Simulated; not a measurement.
Reaction (substitution at a C–C bond): `CC(C)C=O` + `[NH2][InH][OH]` → `CC(C)[O][InH][NH2]` + `C=O`

Computed with an electronic-structure code on PBE0-D4/def2-TZVP structures; ΔE is electronic, products minus reactants. CCSD(T)/CBS is the MP2 limit (def2-TZVPP, def2-QZVPP) plus CCSD(T) − MP2 in def2-TZVPP, frozen cores. This one scheme is used for every species. DFT in def2-TZVPP. def2 core potentials past Kr. For In outer-core shells are correlated without core-valence functions, which leaves a few kJ/mol of doubt a bond. Each species was taken in one conformer, which may not be the lowest.

```tsv
species	PBE-QIDH energy (Eh)
`CC(C)C=O`	-232.24078
`[NH2][InH][OH]`	-322.22290
`CC(C)[O][InH][NH2]`	-440.03302
`C=O`	-114.40129
```

(1) Work out ΔE.

(2) What do rigid-rotor, harmonic-oscillator terms from PBE0-D4/def2-TZVP frequencies (298.15 K, 1 bar) make of the CCSD(T)/CBS value? (Best estimate.)

Largest T1 diagnostic among the species: 0.016.

Answers

(1) ΔE = (-440.03302) + (-114.40129) − (-232.24078) − (-322.22290) = 0.02937 Eh = +77.1 kJ/mol. CCSD(T)/CBS gives +70.8 kJ/mol.

(2) The program gave: ΔZPE = -4.3 kJ/mol, ΔH = +68.6 kJ/mol, ΔS = 0 J/(mol·K), ΔG = +68.5 kJ/mol. Modes under 50 cm⁻¹ make the entropy rough.

The D4 term adds −3.6 kJ/mol with B3LYP and −2.3 kJ/mol with PBE0; it sums over pairs of atoms, weighted by their polarisabilities, and B3LYP, whose exchange is more repulsive, gets the larger term. From BLYP to BHLYP (50 % exact exchange), in def2-TZVPP and without D4, ΔE moves by +3.4 kJ/mol. Leaving LDA and LC-ωPBE aside and taking each functional with its dispersion term where it has one, the values, not all of them listed here, spread over 12.0 kJ/mol, from BLYP-D4 to PBE-QIDH. LDA lies +3.9 kJ/mol from PBE without D4.

B3LYP here is the variant with VWN-RPA as its local correlation; programs differ in this.

Wall times of runs on species here (4 to 16 atoms): BLYP-D4/def2-TZVPP single point (4 runs), 0.35 to 3.4 s each on 2 to 4 threads, plus one NVIDIA H100 GPU for one of the runs; PBE0-D4/def2-TZVP vibrational analysis (4 runs), 4 s to 2.5 min each on 2 to 4 threads, plus one NVIDIA H100 GPU for one of the runs. They ran on AMD EPYC 7R13 or Intel Xeon Platinum 8375C (where recorded). Some hosts and some GPUs were shared with other jobs. The program was a development build.
